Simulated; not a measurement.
Fm0.75+, 99.25 electrons, occupied as [Hg] 5f12 6p(1/2: 2, 3/2: 3.25) 7s2 (fractional occupations, a model configuration). Calculated with a radial shooting solver on a logarithmic mesh with Libxc functionals: Dirac Kohn-Sham, PBE, spin-unpolarised, spherical densities, point nucleus; open shells fill j = l - 1/2 first.

Normalised radial functions P(r) = r R(r) (large component), r in bohr:

```
   r/bohr * 5d5/2, o 6s1/2, + 6p3/2 (the largest magnitude, 1.33, reaches the edge; | marks zero, & curves that meet)
0.0008036                             & o
0.0009431                             & o
 0.001107                             & o
 0.001299                             & o
 0.001524                             & o
 0.001789                             & o
 0.002082                             &  o
 0.002443                             &  o
 0.002867                             &  o
 0.003365                             &  o
 0.003949                             &  o
 0.004634                             &  o
 0.005395                             *+ o
 0.006331                             *+ o
 0.007429                             *+o
 0.008718                             *+o
  0.01023                             *o+
  0.01201                             & +
  0.01398                             o*+
   0.0164                            o|* +
  0.01925                           o |* +
  0.02259                          o  | *+
  0.02651                         o   |  &
  0.03086                         o   |  +*
  0.03621                         o   |  + *
  0.04249                          o  | +    *
  0.04987                            o|+      *
  0.05852                             +o        *
  0.06867                           + |  o       *
  0.07995                         +   |    o     *
  0.09382                        +    |     o   *
   0.1101                        +    |    o  *
   0.1292                          +  | o*
   0.1516                           &+|
   0.1779                    *  o     |  +
   0.2071                *    o       |    +
   0.2431             *       o       |      +
   0.2853               *          o  |    +
   0.3347                      *      | +o
   0.3928                          +  | *      o
   0.4573                     +       |           &
   0.5367                   +         |         o           *
   0.6298                     +       |  o                       *
   0.7391                      o   +  |                          *
   0.8673             o               |   +                  *
    1.018        o                    |          +      *
    1.185       o                     |           *   +
     1.39          o                  |      *          +
    1.632              o              |  *              +
    1.915                   o         | *            +
    2.247                        o    |*         +
    2.637                          o  *       +
     3.07                            o*    +
    3.602                             &  +
    4.228                             &+
    4.961                             &
    5.822                             &
    6.832                             &
    7.954                             &
    9.334                             &
    10.95                             &
```

5d5/2: eigenvalue -137.91 eV, 2 radial nodes at r = 0.142, 0.379 bohr, <r> = 0.756 bohr, 90 % of the charge inside 1.10 bohr. 6s1/2: eigenvalue -67.640 eV, 5 radial nodes at r = 0.0131, 0.0551, 0.142, 0.311, 0.663 bohr, <r> = 1.25 bohr, 90 % of the charge inside 1.78 bohr. 6p3/2: eigenvalue -29.186 eV, 4 radial nodes at r = 0.0561, 0.157, 0.355, 0.789 bohr, <r> = 1.67 bohr, 90 % of the charge inside 2.43 bohr.

The calculation behind this took 0.22 s of wall time on one thread of Arm Neoverse V2. The host was shared with other jobs.
